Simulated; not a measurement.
**Nudged elastic band run: ClF5H2OW**

input.yaml

```yaml
crystal:
  periodic: [false, false, false]
  atoms:
    - { symbol: W, position_ang: [-0.077499, -0.217098, -0.058021] }
    - { symbol: Cl, position_ang: [0.085382, 0.040184, 2.248973] }
    - { symbol: F, position_ang: [1.754036, -0.123751, -0.251143] }
    - { symbol: F, position_ang: [-0.167038, 1.622124, -0.153062] }
    - { symbol: F, position_ang: [-1.927912, -0.209557, 0.032285] }
    - { symbol: O, position_ang: [-0.048614, -2.028231, 0.135318] }
    - { symbol: H, position_ang: [-0.130699, -2.946718, 0.407522] }
    - { symbol: F, position_ang: [-0.214225, -0.288139, -1.900675] }
    - { symbol: F, position_ang: [2.107449, 2.402353, 1.686081] }
    - { symbol: H, position_ang: [1.45512, 1.938633, 2.148922] }
basis:
  gaussian: { orbitals: def2-SVP }
hamiltonian:
  xc: pbe0
  dispersion: d4
neb:
  order_check: false
  images: 9
  f_tol: 0.05
  max_iterations: 60
  final_atoms:
    - { symbol: W, position_ang: [0.08225691, 0.23907184, -0.50876248] }
    - { symbol: Cl, position_ang: [0.9181708, -0.73752766, 3.45784682] }
    - { symbol: F, position_ang: [1.85022084, 0.08570306, -1.03011288] }
    - { symbol: F, position_ang: [0.08018178, 1.90460135, -1.31876753] }
    - { symbol: F, position_ang: [-1.70317239, 0.52757989, -0.12014112] }
    - { symbol: O, position_ang: [0.16540878, -1.24530583, 0.54610216] }
    - { symbol: H, position_ang: [0.35505042, -1.51378964, 1.46955848] }
    - { symbol: F, position_ang: [-0.41959141, -0.65251229, -2.03734226] }
    - { symbol: F, position_ang: [0.59612311, 1.19785969, 1.03370881] }
    - { symbol: H, position_ang: [0.91135115, 0.38411958, 2.80411] }
  initial_path:
    images:
      - { positions_ang: [[-0.077499, -0.217098, -0.058021], [0.085382, 0.040184, 2.248973], [1.754036, -0.123751, -0.251143], [-0.167038, 1.622124, -0.153062], [-1.927912, -0.209557, 0.032285], [-0.048614, -2.028231, 0.135318], [-0.130699, -2.946718, 0.407522], [-0.214225, -0.288139, -1.900675], [2.107449, 2.402353, 1.686081], [1.45512, 1.938633, 2.148922]] }
      - { positions_ang: [[-0.06338793, -0.17296145, -0.04551278], [0.07562395, 0.03140088, 2.34801129], [1.77177957, -0.10146306, -0.20589754], [-0.13182462, 1.66840117, -0.12060828], [-1.91365783, -0.16374944, 0.03261918], [-0.04362986, -2.00985214, 0.10817552], [-0.03080046, -2.81318063, 0.49899094], [-0.1786476, -0.22880627, -1.88958795], [1.9718001, 2.21417735, 1.48158076], [1.37874468, 1.76583358, 2.08842884]] }
      - { positions_ang: [[-0.04927686, -0.1288249, -0.03300455], [0.0658659, 0.02261776, 2.44704958], [1.78952314, -0.07917511, -0.16065208], [-0.09661123, 1.71467835, -0.08815455], [-1.89940366, -0.11794188, 0.03295337], [-0.03864571, -1.99147328, 0.08103305], [0.06909808, -2.67964326, 0.59045988], [-0.1430702, -0.16947354, -1.8785009], [1.83615119, 2.02600171, 1.27708052], [1.30236937, 1.59303416, 2.02793568]] }
      - { positions_ang: [[-0.0351658, -0.08468834, -0.02049633], [0.05610785, 0.01383464, 2.54608788], [1.80726671, -0.05688717, -0.11540662], [-0.06139785, 1.76095552, -0.05570083], [-1.8851495, -0.07213432, 0.03328755], [-0.03366157, -1.97309442, 0.05389057], [0.16899662, -2.5461059, 0.68192883], [-0.1074928, -0.11014082, -1.86741385], [1.70050229, 1.83782606, 1.07258028], [1.22599405, 1.42023474, 1.96744253]] }
      - { positions_ang: [[-0.02105473, -0.04055179, -0.00798811], [0.0463498, 0.00505152, 2.64512617], [1.82501027, -0.03459922, -0.07016115], [-0.02618447, 1.8072327, -0.02324711], [-1.87089533, -0.02632676, 0.03362174], [-0.02867742, -1.95471556, 0.0267481], [0.26889516, -2.41256853, 0.77339777], [-0.0719154, -0.05080809, -1.8563268], [1.56485339, 1.64965041, 0.86808004], [1.14961874, 1.24743532, 1.90694937]] }
      - { positions_ang: [[-0.00694366, 0.00358476, 0.00452011], [0.03659175, -0.0037316, 2.74416446], [1.84275384, -0.01231128, -0.02491569], [0.00902892, 1.85350987, 0.00920661], [-1.85664116, 0.0194808, 0.03395592], [-0.02369328, -1.93633671, -0.00039438], [0.36879369, -2.27903116, 0.86486671], [-0.03633801, 0.00852464, -1.84523975], [1.42920448, 1.46147477, 0.6635798], [1.07324342, 1.0746359, 1.84645621]] }
      - { positions_ang: [[0.01089646, 0.05068218, -0.0981364], [0.21290756, -0.15049081, 2.88690093], [1.84424724, 0.00729159, -0.22595513], [0.02325949, 1.86372817, -0.25638822], [-1.82594741, 0.12110062, 0.00313651], [0.01412713, -1.79813053, 0.10890493], [0.36604504, -2.12598285, 0.98580506], [-0.11298869, -0.12368275, -1.88366026], [1.26258821, 1.40875175, 0.7376056], [1.04086497, 0.93653264, 2.03798697]] }
      - { positions_ang: [[0.02873657, 0.09777959, -0.20079292], [0.38922337, -0.29725002, 3.02963741], [1.84574064, 0.02689446, -0.42699457], [0.03749006, 1.87394646, -0.52198305], [-1.79525365, 0.22272044, -0.02768289], [0.05194755, -1.65992435, 0.21820424], [0.36329639, -1.97293455, 1.10674342], [-0.18963937, -0.25589013, -1.92208076], [1.09597193, 1.35602874, 0.81163141], [1.00848651, 0.79842937, 2.22951773]] }
      - { positions_ang: [[0.04657668, 0.14487701, -0.30344944], [0.56553918, -0.44400923, 3.17237388], [1.84723404, 0.04649732, -0.62803401], [0.05172063, 1.88416476, -0.78757788], [-1.7645599, 0.32434025, -0.0585023], [0.08976796, -1.52171818, 0.32750354], [0.36054773, -1.81988625, 1.22768177], [-0.26629005, -0.38809752, -1.96050126], [0.92935566, 1.30330572, 0.88565721], [0.97610806, 0.66032611, 2.42104848]] }
      - { positions_ang: [[0.0644168, 0.19197442, -0.40610596], [0.74185499, -0.59076844, 3.31511035], [1.84872744, 0.06610019, -0.82907344], [0.06595121, 1.89438305, -1.05317271], [-1.73386614, 0.42596007, -0.08932171], [0.12758837, -1.383512, 0.43680285], [0.35779908, -1.66683794, 1.34862012], [-0.34294073, -0.5203049, -1.99892176], [0.76273938, 1.25058271, 0.95968301], [0.94372961, 0.52222285, 2.61257924]] }
      - { positions_ang: [[0.08225691, 0.23907184, -0.50876248], [0.9181708, -0.73752766, 3.45784682], [1.85022084, 0.08570306, -1.03011288], [0.08018178, 1.90460135, -1.31876753], [-1.70317239, 0.52757989, -0.12014112], [0.16540878, -1.24530583, 0.54610216], [0.35505042, -1.51378964, 1.46955848], [-0.41959141, -0.65251229, -2.03734226], [0.59612311, 1.19785969, 1.03370881], [0.91135115, 0.38411958, 2.80411]] }
```

Launched with:

```bash
$ dft run input.yaml --threads 4 --pin off --max-ram 5120MiB --backend cpu --events-out ev --progress --plain --runs-dir out
```

Output, in part (warnings, iteration lines, the closing report on the highest movable image, with atoms numbered from 0):

```
NEB end point (image 0): max|allowed force component| = 1.034e-2 eV/Å (the criterion of neb.relax_end_points is 1.000e-2)
NEB end point (image 10): max|allowed force component| = 2.704e-3 eV/Å (the criterion of neb.relax_end_points is 1.000e-2)
NEB iter   1: max|band force component| = 1.447e1 eV/Å  barrier→ = 8.8120 eV  barrier← = 9.5112 eV  Δτ_max = 0.2000 Å  (379 SCF iters)
NEB iter   2: max|band force component| = 7.401e0 eV/Å  barrier→ = 3.7015 eV  barrier← = 4.4007 eV  Δτ_max = 0.2000 Å  (365 SCF iters)
NEB iter   3: max|band force component| = 3.175e0 eV/Å  barrier→ = 1.9693 eV  barrier← = 2.6685 eV  Δτ_max = 0.2000 Å  (331 SCF iters)
NEB iter   4: max|band force component| = 1.325e0 eV/Å  barrier→ = 1.4525 eV  barrier← = 2.1517 eV  Δτ_max = 0.1862 Å  (344 SCF iters)
NEB iter   5: max|band force component| = 9.485e-1 eV/Å  barrier→ = 1.2454 eV  barrier← = 1.9446 eV  Δτ_max = 0.1389 Å  (312 SCF iters)
NEB iter   6: max|band force component| = 8.257e-1 eV/Å  barrier→ = 1.0960 eV  barrier← = 1.7952 eV  Δτ_max = 0.1931 Å  (318 SCF iters)
NEB iter   7: max|band force component| = 6.496e-1 eV/Å  barrier→ = 1.0548 eV  barrier← = 1.7540 eV  Δτ_max = 0.0588 Å  (321 SCF iters)
NEB iter   8: max|band force component| = 3.956e-1 eV/Å  barrier→ = 1.0086 eV  barrier← = 1.7078 eV  CI = image 5  Δτ_max = 0.1020 Å  (317 SCF iters)
NEB iter   9: max|band force component| = 4.374e-1 eV/Å  barrier→ = 0.9818 eV  barrier← = 1.6810 eV  CI = image 5  Δτ_max = 0.0512 Å  (321 SCF iters)
NEB iter  10: max|band force component| = 3.619e-1 eV/Å  barrier→ = 0.9458 eV  barrier← = 1.6451 eV  CI = image 5  Δτ_max = 0.0509 Å  (318 SCF iters)
NEB iter  11: max|band force component| = 2.919e-1 eV/Å  barrier→ = 0.9045 eV  barrier← = 1.6037 eV  CI = image 5  Δτ_max = 0.1024 Å  (311 SCF iters)
NEB iter  12: max|band force component| = 2.676e-1 eV/Å  barrier→ = 0.8130 eV  barrier← = 1.5122 eV  CI = image 5  Δτ_max = 0.1024 Å  (313 SCF iters)
NEB iter  13: max|band force component| = 2.606e-1 eV/Å  barrier→ = 0.7126 eV  barrier← = 1.4118 eV  CI = image 5  Δτ_max = 0.1023 Å  (313 SCF iters)
NEB iter  14: max|band force component| = 2.425e-1 eV/Å  barrier→ = 0.6139 eV  barrier← = 1.3131 eV  CI = image 5  Δτ_max = 0.1030 Å  (310 SCF iters)
NEB iter  15: max|band force component| = 1.962e-1 eV/Å  barrier→ = 0.5253 eV  barrier← = 1.2245 eV  CI = image 5  Δτ_max = 0.1018 Å  (309 SCF iters)
NEB iter  16: max|band force component| = 1.589e-1 eV/Å  barrier→ = 0.4537 eV  barrier← = 1.1529 eV  CI = image 5  Δτ_max = 0.1016 Å  (309 SCF iters)
NEB iter  17: max|band force component| = 2.149e-1 eV/Å  barrier→ = 0.4165 eV  barrier← = 1.1157 eV  CI = image 5  Δτ_max = 0.0511 Å  (310 SCF iters)
NEB iter  18: max|band force component| = 1.361e-1 eV/Å  barrier→ = 0.4108 eV  barrier← = 1.1101 eV  CI = image 5  Δτ_max = 0.0508 Å  (305 SCF iters)
NEB iter  19: max|band force component| = 1.229e-1 eV/Å  barrier→ = 0.4077 eV  barrier← = 1.1069 eV  CI = image 5  Δτ_max = 0.0507 Å  (307 SCF iters)
NEB iter  20: max|band force component| = 6.795e-2 eV/Å  barrier→ = 0.4063 eV  barrier← = 1.1055 eV  CI = image 5  Δτ_max = 0.0507 Å  (304 SCF iters)
NEB iter  21: max|band force component| = 4.995e-2 eV/Å  barrier→ = 0.4055 eV  barrier← = 1.1047 eV  CI = image 5  Δτ_max = 0.0304 Å  (572 SCF iters)
NEB iter  22: max|band force component| = 6.594e-2 eV/Å  barrier→ = 0.4045 eV  barrier← = 1.1037 eV  CI = image 5  Δτ_max = 0.0506 Å  (35 SCF iters)
NEB iter  23: max|band force component| = 9.742e-2 eV/Å  barrier→ = 0.4038 eV  barrier← = 1.1030 eV  CI = image 5  Δτ_max = 0.0253 Å  (310 SCF iters)
NEB iter  24: max|band force component| = 8.732e-2 eV/Å  barrier→ = 0.4031 eV  barrier← = 1.1023 eV  CI = image 5  Δτ_max = 0.0254 Å  (317 SCF iters)
NEB iter  25: max|band force component| = 8.610e-2 eV/Å  barrier→ = 0.4021 eV  barrier← = 1.1013 eV  CI = image 5  Δτ_max = 0.0253 Å  (312 SCF iters)
NEB iter  26: max|band force component| = 6.601e-2 eV/Å  barrier→ = 0.4008 eV  barrier← = 1.1000 eV  CI = image 5  Δτ_max = 0.0254 Å  (315 SCF iters)
NEB iter  27: max|band force component| = 5.605e-2 eV/Å  barrier→ = 0.3989 eV  barrier← = 1.0981 eV  CI = image 5  Δτ_max = 0.0254 Å  (321 SCF iters)
NEB iter  28: max|band force component| = 5.342e-2 eV/Å  barrier→ = 0.3967 eV  barrier← = 1.0959 eV  CI = image 5  Δτ_max = 0.0254 Å  (312 SCF iters)
NEB iter  29: max|band force component| = 5.291e-2 eV/Å  barrier→ = 0.3942 eV  barrier← = 1.0934 eV  CI = image 5  Δτ_max = 0.0254 Å  (309 SCF iters)
NEB iter  30: max|band force component| = 5.168e-2 eV/Å  barrier→ = 0.3914 eV  barrier← = 1.0906 eV  CI = image 5  Δτ_max = 0.0254 Å  (301 SCF iters)
NEB iter  31: max|band force component| = 1.440e-1 eV/Å  barrier→ = 0.3882 eV  barrier← = 1.0874 eV  CI = image 5  Δτ_max = 0.0127 Å  (308 SCF iters)
NEB iter  32: max|band force component| = 1.017e-1 eV/Å  barrier→ = 0.3865 eV  barrier← = 1.0857 eV  CI = image 5  Δτ_max = 0.0127 Å  (301 SCF iters)
NEB iter  33: max|band force component| = 8.164e-2 eV/Å  barrier→ = 0.3848 eV  barrier← = 1.0840 eV  CI = image 5  Δτ_max = 0.0255 Å  (304 SCF iters)
NEB iter  34: max|band force component| = 9.750e-2 eV/Å  barrier→ = 0.3811 eV  barrier← = 1.0803 eV  CI = image 5  Δτ_max = 0.0255 Å  (310 SCF iters)
NEB iter  35: max|band force component| = 1.134e-1 eV/Å  barrier→ = 0.3772 eV  barrier← = 1.0764 eV  CI = image 5  Δτ_max = 0.0510 Å  (296 SCF iters)
NEB iter  36: max|band force component| = 1.356e-1 eV/Å  barrier→ = 0.3693 eV  barrier← = 1.0685 eV  CI = image 5  Δτ_max = 0.0508 Å  (309 SCF iters)
NEB iter  37: max|band force component| = 1.400e-1 eV/Å  barrier→ = 0.3627 eV  barrier← = 1.0619 eV  CI = image 5  Δτ_max = 0.0253 Å  (305 SCF iters)
NEB iter  38: max|band force component| = 1.324e-1 eV/Å  barrier→ = 0.3604 eV  barrier← = 1.0596 eV  CI = image 5  Δτ_max = 0.0253 Å  (301 SCF iters)
NEB iter  39: max|band force component| = 1.224e-1 eV/Å  barrier→ = 0.3587 eV  barrier← = 1.0579 eV  CI = image 5  Δτ_max = 0.0506 Å  (306 SCF iters)
NEB iter  40: max|band force component| = 1.526e-1 eV/Å  barrier→ = 0.3577 eV  barrier← = 1.0569 eV  CI = image 5  Δτ_max = 0.0254 Å  (304 SCF iters)
NEB iter  41: max|band force component| = 6.447e-2 eV/Å  barrier→ = 0.3588 eV  barrier← = 1.0580 eV  CI = image 5  Δτ_max = 0.0505 Å  (301 SCF iters)
NEB iter  42: max|band force component| = 1.136e-1 eV/Å  barrier→ = 0.3593 eV  barrier← = 1.0585 eV  CI = image 5  Δτ_max = 0.0253 Å  (311 SCF iters)
NEB iter  43: max|band force component| = 3.633e-2 eV/Å  barrier→ = 0.3593 eV  barrier← = 1.0585 eV  CI = image 5  Δτ_max = 0.0000 Å  (612 SCF iters)
Total energy: -29983.40404048 eV, -1101.8697750066 hartree
Atom 0 at     0.157771     0.147344    -0.183262 Å, force    -0.001594    -0.018546    -0.000442 eV/Å
Atom 1 at    -0.562245     0.304587     2.482885 Å, force    -0.028138     0.002159     0.011998 eV/Å
Atom 2 at     1.680923     0.550010    -1.150941 Å, force     0.001780     0.000378    -0.000363 eV/Å
Atom 3 at    -0.023148     1.967162     0.047949 Å, force     0.002466    -0.003319     0.003110 eV/Å
Atom 4 at    -1.691374     0.167376    -0.163827 Å, force    -0.002909     0.000544     0.000911 eV/Å
Atom 5 at     0.430463    -1.554383     0.434141 Å, force     0.002435    -0.015604    -0.027278 eV/Å
Atom 6 at     0.571978    -1.920503     1.317920 Å, force    -0.006036     0.007790     0.013006 eV/Å
Atom 7 at    -0.246362    -0.521836    -1.858158 Å, force    -0.000348     0.007031     0.001131 eV/Å
Atom 8 at     1.657131     0.514528     1.234954 Å, force    -0.004432     0.016876     0.014016 eV/Å
Atom 9 at     0.860862     0.535514     2.134540 Å, force     0.036777     0.002692    -0.016090 eV/Å
Dipole moment:     0.168425    -0.467180     0.415372 e Å
```

The forces met the threshold. The band force fell under the threshold earlier too, but the program's further tests of the path sent the band on. Beside the main top the profile has a ripple of under 15 meV (maxima at images 1, 5), which may be a very shallow well or noise. A structure lower than the first end lies on the path between it and the top, so the climb from that side starts below the end, which may itself be a saddle point or a shallow side well. A vibrational analysis at the climbing image gives one clearly imaginary mode, 380i cm⁻¹: a first-order saddle point. The orbitals stay closed-shell, which can raise the energy where a bond breaks towards radicals; this wasn't checked here.

Final band (atoms are numbered from 1 in the order of the input):

```csv
image,path coordinate (Å),energy (eV),W1–Cl2 (Å),F9–H10 (Å),W1–F9 (Å)
0,0.00,0.00,2.33,0.92,3.83
1,1.31,0.01,2.33,0.92,4.01
2,2.62,0.00,2.32,0.92,4.06
3,3.93,0.13,2.37,0.93,3.46
4,5.24,0.29,2.48,0.95,2.40
5,6.55,0.36,2.77,1.20,2.10
6,7.36,-0.06,3.37,1.77,1.92
7,8.17,-0.36,3.79,1.90,1.89
8,8.98,-0.58,3.96,1.97,1.88
9,9.79,-0.68,4.09,1.98,1.89
10,10.60,-0.70,4.17,1.97,1.89
```

Time of the run: 18 min on 4 threads of Arm Neoverse V2, on a shared host, peak memory 0.52 GiB.
